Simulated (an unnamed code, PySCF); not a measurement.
Molecule: C$_{3}$H$_{2}$O, charge 0, multiplicity 1. 
Coordinates optimised at B3LYP-D3(BJ)/def2-TZVP (unnamed code):
```xyz
6

C     -1.8242    -0.0073    -0.0665
C     -0.5456     0.3188    -0.0300
C      0.6946    -0.0373     0.0266
O      1.8528    -0.1694     0.0731
H     -2.6022     0.7497    -0.1187
H     -2.1688    -1.0398    -0.0467
```

Total electronic energies in hartree. Correlated levels leave the core frozen unless marked. Spin-orbit coupling is left out. Non-relativistic unless marked X2C. CBS(X,Y): correlation extrapolated as X^-3; Hartree-Fock from the larger set. [CCSD(T)-MP2]/basis is that difference in the basis named.

The Hartree-Fock reference is unstable (checked in the largest basis), which strains HF and MP2. 

```tsv
level	program	energy (Eh)
HF/cc-pwCVTZ	unnamed code	-189.60752
TPSS-D4/def2-TZVPD	PySCF + dftd4	-190.77398
M06-L-D4/def2-TZVPD	PySCF + dftd4	…
r2SCANh-D4/def2-TZVPD	unnamed code + dftd4	-190.61599
MN15/def2-TZVPD	PySCF	-190.51182
CAM-B3LYP/def2-TZVPD	unnamed code	-190.64139
LC-wPBE/def2-TZVPD	unnamed code	-190.58570
B2PLYP/def2-TZVPD	unnamed code	-190.58657
SCS-MP2/cc-pVDZ	unnamed code	-190.09786
SCS-MP2/cc-pVTZ	unnamed code	-190.28054
CCSD/cc-pwCVTZ	unnamed code	-190.31280
CCSD(T)/cc-pVTZ	unnamed code	-190.33957
X2C-CCSD(T)/cc-pVTZ-DK	unnamed code	-190.43568
RI-MP2/CBS(cc-pVTZ,cc-pVQZ)+[CCSD(T)-MP2]/cc-pVDZ	unnamed code	-190.4304
RI-MP2/CBS(aug-cc-pVTZ,aug-cc-pVQZ)+[CCSD(T)-MP2]/aug-cc-pVTZ	unnamed code	-190.4340
```

Complete the blanks.


- M06-L-D4/def2-TZVPD, energy (Eh): -190.71510
